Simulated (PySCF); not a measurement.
Method: TPSSh-D3(BJ)/def2-TZVP // B3LYP-D3(BJ)/def2-TZVP (PySCF 2.14.0). Gas-phase values, no solvent. One relaxed conformer stands for a flexible species; it need not be the lowest. Excitations are Tamm–Dancoff values on a coarser integration grid. The basis has no diffuse functions, so Rydberg states are missing or too high.

Reference species (SMILES): `O=C[SiH]=[SiH2]` (O–C–Si–Si torsion 21°) (neutral, multiplicity 1).

- LUMO = -3.15 eV
- T1 excitation (TDA) = 1.43 eV
- brightest of the four lowest singlets (TDA) = 3.66 eV

Changed species: `[SiH2]=[Si]1CO1`.

**Question.** Give the shifts of the LUMO, T1 excitation (TDA) and brightest of the four lowest singlets (TDA).

**Answer.** the LUMO increases by 0.24 eV, to -2.91 eV; the T1 excitation (TDA) rises by 0.25 eV, to 1.68 eV; the brightest of the four lowest singlets (TDA) rises by 0.47 eV, to 4.13 eV.
